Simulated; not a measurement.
The numbers below are computed, except where a source is named.
C II, configuration 1s1.5 2s2 2p1 3d0.5 (fractional occupations, a model configuration).

Level of theory: scalar-relativistic Kohn-Sham, revPBE, spin-polarised, spherical densities, finite nucleus; open shells are filled with parallel spins first; Fermi nuclear charge, rms radius 2.4702 fm (a radial shooting solver on a logarithmic mesh with Libxc functionals).

Energy parts (hartree):
| part | energy |
|---|---|
| total | -31.95238 |
| kinetic | 31.88557 |
| electron-nucleus | -71.76219 |
| Hartree | 11.96957 |
| exchange-correlation | -4.04534 |

Orbitals (lengths in bohr, moments of r in powers of bohr; r(max) is where P^2 peaks):
| orbital | occ. | eigenvalue (hartree) | <r^4> | r(max) |
|---|---|---|---|---|
| 1s up | 1 | -11.93359 | 0.02232 | 0.1703 |
| 1s down | 0.5 | -11.54043 | 0.02327 | 0.1713 |
| 2s up | 1 | -1.23662 | 7.824 | 1.084 |
| 2s down | 1 | -1.14606 | 8.744 | 1.104 |
| 2p up | 1 | -0.91583 | 8.697 | 0.9649 |
| 3d up | 0.5 | -0.13778 | 2273 | 5.031 |

The highest occupied level is 3d up at -3.749 eV. The spin density at the nucleus is 33.52 e/bohr^3 (1s 33.29, 2s 0.24). The electron density at the nucleus is 106.7 e/bohr^3 (large components only). Summed over all electrons, <r^2> = 24.87 bohr^2, which gives a Langevin (diamagnetic) susceptibility term of -19.7 x 10^-6 cm^3/mol. Spin moment in Bohr magnetons: 2. The density falls to 0.001 e/bohr^3 at r = 3.16 bohr.

Empty levels of this run are not shown, since the potential may be unsettled where no density lies.

Time and hardware: the calculation behind this took 0.17 s of wall time on one thread (processor not recorded).
